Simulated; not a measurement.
All-electron atom: Al4+ in [He] 2s2 2p4.75 3p0.25 (fractional occupations, a model configuration). All-electron calculation, Dirac Kohn-Sham, PW91, spin-unpolarised, spherical densities, finite nucleus; open shells are shared between the two j in proportion to 2j + 1; Fermi nuclear charge, rms radius 3.061 fm. Program: a radial shooting solver on a logarithmic mesh with Libxc functionals.

Normalised radial functions P(r) = r R(r) (large component), r in bohr:

```
   r/bohr * 2p1/2, o 2p3/2 (the largest magnitude, 1.28, reaches the edge; | marks zero, & curves that meet)
 0.003852 &
 0.005477 &
 0.007788 &
  0.01107 &
  0.01575 |&
  0.02239 |&
  0.03209 |  &
  0.04563 |    &
  0.06489 |        &
  0.09226 |              &
   0.1312 |                       o*
   0.1865 |                                   &
   0.2652 |                                               &
   0.3771 |                                                      &
   0.5363 |                                                   &
   0.7625 |                                      &
    1.093 |                   &
    1.554 |      &
     2.21 |&
    3.142 &
    4.468 &
    6.353 &
```

2p1/2: eigenvalue -144.31 eV, 0 radial nodes, <r> = 0.558 bohr, 90 % of the charge inside 0.930 bohr. 2p3/2: eigenvalue -143.81 eV, 0 radial nodes, <r> = 0.560 bohr, 90 % of the charge inside 0.933 bohr.

The calculation behind this took 0.07 s on one thread (processor not recorded).
